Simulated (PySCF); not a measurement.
## How the method moves the HOMO and LUMO of `[BH3-][N+]#CCC#N`

Compound: C₃H₅BN₂.
Structure used (PBE0-D3(BJ)/def2-SVP), in Å, numbered top down from 1:
```xyz
11
C3H5BN2 angstrom
B      2.0111   -0.5415   -0.0801
N      0.4937   -0.6111   -0.2184
C     -0.6503   -0.6697   -0.3205
C     -2.0984   -0.7820   -0.4376
C     -2.7356    0.4603   -0.8710
N     -3.2573    1.4324   -1.2129
H      2.2491   -0.8576    1.0769
H      2.4521   -1.3354   -0.8987
H      2.3087    0.6178   -0.3294
H     -2.5130   -1.0857    0.5392
H     -2.3378   -1.5867   -1.1540
```

Basis pcSseg-2 throughout (PySCF), one geometry. Geometry: PBE0-D3(BJ)/def2-SVP; no solvent, vibrations or thermal averaging.

Q: How do the orbital energies, the gap and the dipole change with the method?

A: 
| method | kind | HOMO (eV) | LUMO (eV) | gap (eV) | μ (D) | SCF cycles |
| --- | --- | --- | --- | --- | --- | --- |
| BLYP | GGA | -6.83 | -2.33 | 4.50 | 5.54 | 16 |
| OPBE | GGA | -6.88 | -2.37 | 4.51 | 5.45 | 16 |
| B97-D | GGA | -6.91 | -2.39 | 4.52 | 5.56 | 16 |
| PBE | GGA | -6.93 | -2.44 | 4.49 | 5.46 | 16 |
| KT2 | GGA | -6.96 | -2.42 | 4.54 | 5.45 | 17 |
| KT3 | GGA | -7.00 | -2.45 | 4.55 | 5.50 | 16 |
| LDA | LDA | -7.01 | -2.63 | 4.39 | 5.38 | 16 |
| BP86 | GGA | -7.03 | -2.52 | 4.50 | 5.49 | 16 |
| B97-2 | global hybrid | -7.88 | -1.56 | 6.32 | 5.86 | 14 |
| B3LYP | global hybrid | -7.94 | -1.74 | 6.20 | 5.86 | 14 |
| PBE0 | global hybrid | -8.12 | -1.49 | 6.63 | 5.87 | 15 |
| mPW1PW91 | global hybrid | -8.15 | -1.52 | 6.64 | 5.89 | 14 |
| BHandHLYP | global hybrid | -9.29 | -0.52 | 8.77 | 6.27 | 14 |
| CAM-B3LYP | range-separated hybrid | -9.48 | -0.44 | 9.04 | 6.12 | 14 |
| wB97X-D | range-separated hybrid | -9.96 | 0.28 | 10.24 | 6.12 | 14 |
| LC-wPBE | range-separated hybrid | -10.81 | 0.72 | 11.53 | 6.28 | 15 |
| HF | Hartree–Fock | -11.14 | 1.29 | 12.43 | 6.83 | 12 |

The HOMO spans 4.31 eV, from BLYP down to HF, and the gap runs from 4.39 eV (LDA) to 12.43 eV (HF). Over the methods BLYP (0 %), OPBE (0 %), B97-D (0 %), PBE (0 %), KT2 (0 %), KT3 (0 %), LDA (0 %), BP86 (0 %), B97-2 (21 %), B3LYP (20 %), PBE0 (25 %), mPW1PW91 (25 %), BHandHLYP (50 %), HF (100 %), a straight line through the gap against the share of exact exchange rises by 0.81 eV for each 10 % (correlation coefficient 0.999). The dipole ranges from 5.38 D (LDA) to 6.83 D (HF). This basis has no diffuse functions.

The vertical ΔSCF ionisation energy at PBE0/def2-SVPD is 10.40 eV; −ε(HOMO) comes closest to it with LC-wPBE (10.81 eV).

Time and hardware: 18 timed runs behind this (inputs of 11 atoms) took 14 to 47 s of wall time each (median 36 s), on one thread of Arm Neoverse V2 (where recorded). Among them: HF/pcSseg-2 NMR shielding, 14 s; B97-2/pcSseg-2 NMR shielding, 27 s; BLYP/pcSseg-2 NMR shielding, 35 s; TDDFT PBE0/def2-SVPD, 36 s; CAM-B3LYP/pcSseg-2 NMR shielding, 39 s; LC-wPBE/pcSseg-2 NMR shielding, 47 s. The times give a sense of scale, and aren't a controlled comparison. Some hosts were shared, so the times are rough.
